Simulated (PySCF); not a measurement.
Pt(Cp)(Me)3 (C8H14Pt), SMILES [CH3][Pt+]([CH3])[CH3].c1cc[cH-]c1 (of its parts, which are bonded in the computed structure), neutral, multiplicity 1.

The structure is a stationary point at B3LYP-D3(BJ)/def2-SVP. A frequency run showed that this geometry is not a minimum. The multiplicity is an assumed one; no other spin state was optimised. The isomer is the one that the SMILES or the coordinates give; other isomers of the formula were not compared. The def2 effective core potentials stand for the cores of Pt; spin–orbit coupling is left out.

Method: PySCF with TDA-PBE/def2-SVP.

Vertical excitations. 

| state | energy (eV) | λ (nm) | f | main pairs |
|---|---|---|---|---|
| S1 | 3.88 | 320 | 0.000 | HOMO→LUMO 76 %, HOMO−1→LUMO+1 24 % |
| S2 | 4.13 | 300 | 0.001 | HOMO→LUMO+1 50 %, HOMO−1→LUMO 48 % |
| S3 | 4.17 | 298 | 0.001 | HOMO−1→LUMO+1 75 %, HOMO→LUMO 23 % |
| S4 | 4.62 | 269 | 0.141 | HOMO−1→LUMO 40 %, HOMO→LUMO+1 37 %, HOMO−4→LUMO 10 %, HOMO−3→LUMO+1 8 % |
| S5 | 4.83 | 257 | 0.000 | HOMO−2→LUMO 98 % |
| S6 | 4.89 | 254 | 0.000 | HOMO−2→LUMO+1 98 % |
| T1 | 3.56 | 348 | 0 | HOMO−1→LUMO 62 %, HOMO→LUMO+1 37 % |
| T2 | 3.64 | 341 | 0 | HOMO→LUMO 75 %, HOMO−1→LUMO+1 24 % |
Triplets are in the Tamm–Dancoff approximation.
